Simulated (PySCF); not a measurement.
Here is a job for PySCF.
```python
from pyscf import gto, scf, dft

mol = gto.Mole()
mol.atom = '''
    As   -0.00123121   -0.00060623    0.07288246
    H    -0.69200338   -0.98039395   -0.82183632
    H    -0.48849801    1.11140736   -0.80099893
    H     1.22113139   -0.11100767   -0.78228597
'''
mol.basis = 'def2-svp'
mol.verbose = 4
mol.build()

mf = dft.RKS(mol)
mf.xc = 'pbe'
mf.kernel()
```

Q: Estimate the number of basis functions that PBE/def2-SVP run with PySCF returns for this input.

A: 47

Q: Predict the Mulliken (on the basis functions themselves) charges in atom order from PBE/def2-SVP.

A: As1 0.07, H2 -0.02, H3 -0.02, H4 -0.02
